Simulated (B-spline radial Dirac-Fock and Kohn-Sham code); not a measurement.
Ra²²⁺: scattering cross sections and density moments

System: the Ra²²⁺ ion, configuration 1s2 2s2 2p6 3s2 3p6 3d10 4s2 4p6 4d10 4f14 5s2 5p4.

Method: configuration-average Dirac-Fock orbitals. Computed with an atomic code on a B-spline grid.

* Sum of ⟨r⟩: 19.52 bohr
* Sum of ⟨r²⟩: 9.211 bohr²
* Sum of ⟨1/r⟩: 707.59 per bohr
* Langevin diamagnetic susceptibility: -7.30 × 10⁻⁶ cm³/mol
* Lamb shielding (α²/3)Σ⟨1/r⟩: 12560 ppm

Coherent scattering is the Thomson cross section weighted by f₀², without anomalous dispersion; incoherent scattering is Klein-Nishina weighted by S. The Lamb formula is the non-relativistic shielding expression. Electron correlation is left out. A dash stands where the photon energy is too low for the impulse approximation behind that column.

| hν (keV) | coherent (b) | incoherent (b) | incoherent per electron (b) |
| --- | --- | --- | --- |
| 1 | 2879 | – | – |
| 5 | 2486 | 2.566 | 0.0389 |
| 8.0478 | 2040 | 5.164 | 0.0782 |
| 17.4793 | 1046 | 11.91 | 0.180 |
| 50 | 260.2 | 22.62 | 0.343 |
| 200 | 25.58 | 24.03 | 0.364 |
| 500 | 4.735 | 18.40 | 0.279 |
| 1000 | 1.247 | 13.73 | 0.208 |

Incoherent scattering overtakes coherent scattering between 200 and 500 keV.
